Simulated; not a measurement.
**Two structures, one formula**

The two ends of one reaction step of C₂H₁₁AsSi, singlet (PBE0-D4/def2-TZVP).

A:

Si1  (-0.392, -0.606, -0.217)
H2  (0.728, -0.621, 0.770)
C3  (-1.565, 0.794, 0.184)
C4  (-1.261, -2.264, -0.186)
H5  (0.214, -0.388, -1.562)
H6  (2.926, 1.569, 1.420)
As7  (2.404, 2.074, 0.084)
H8  (-1.042, 1.752, 0.161)
H9  (-2.383, 0.835, -0.539)
H10  (-1.998, 0.666, 1.179)
H11  (-1.690, -2.460, 0.800)
H12  (-2.071, -2.293, -0.918)
H13  (-0.567, -3.076, -0.419)
H14  (3.569, 3.042, -0.074)
H15  (3.128, 0.978, -0.682)
(Å)

B:

Si1  (-0.105, 0.091, -0.839)
H2  (0.342, -0.384, 3.285)
C3  (-1.385, 1.130, 0.049)
C4  (-0.277, -1.721, -0.398)
H5  (-0.268, 0.258, -2.311)
H6  (0.855, -0.112, 2.814)
As7  (2.045, 0.817, -0.147)
H8  (-1.286, 2.186, -0.212)
H9  (-2.395, 0.809, -0.221)
H10  (-1.277, 1.037, 1.133)
H11  (-0.148, -1.873, 0.677)
H12  (-1.268, -2.091, -0.677)
H13  (0.467, -2.326, -0.919)
H14  (1.956, 2.103, -0.957)
H15  (2.744, 0.076, -1.277)
(Å)

Program: an electronic-structure code. Basis: def2-TZVPP. Cores are frozen in the correlated methods. Filled d shells of the heavier atoms are correlated. The def2 sets are not built for correlating such inner shells, so the correlated values are less sure here. B3LYP uses VWN-RPA correlation.

Problem. Which structure is lower at CCSD(T), and by how much? (To be estimated.)

Solution. Computed: B, by 1.24 kcal/mol (electronic energy, against the other). By their contacts, A is a complex of C₂H₈Si (C[SiH2]C) + AsH₃ and B is a complex of C₂H₉AsSi ([CH3][SiH]([CH3])[AsH2]) + H₂.

Problem. Do the other methods give the same order? (A judgement: the text doesn't fix the answer.)

Solution. By the calculation: Not all: B97M-V, CAM-B3LYP-D4, HF give the other order.

| method | E(B) − E(A) (kcal/mol) |
| --- | --- |
| SPW92 | -2.08 |
| PBE-D4 | -3.65 |
| BLYP-D4 | -2.12 |
| r2SCAN-D4 | -2.68 |
| B97M-V | 0.33 |
| PBE0-D4 | -2.84 |
| B3LYP-D4 | -1.36 |
| r2SCAN0-D4 | -2.22 |
| BHLYP-D4 | -0.27 |
| CAM-B3LYP-D4 | 0.27 |
| wB97X-V | -0.88 |
| wB97M-V | -1.14 |
| B2PLYP | -0.68 |
| PBE-QIDH | -2.28 |
| RPA on PBE | -0.19 |
| HF | 3.99 |
| MP2 | -3.37 |
| CCSD | -0.10 |
| CCSD(T) | -1.24 |

No T1 diagnostic of these runs exceeds 0.011.

Labels in which every atom is bracketed show which atoms are joined, not bond orders.

For scale, one of the runs: CCSD(T)/def2-TZVPP, 306 basis functions, launched by `dft run in.yaml --threads 8 --pin off --events-out ev --progress --plain --max-ram 19148MiB`. Time: 4.6 min of wall clock on 8 CPU threads of an Intel Xeon; the host was shared. Peak host memory: 10 GiB.
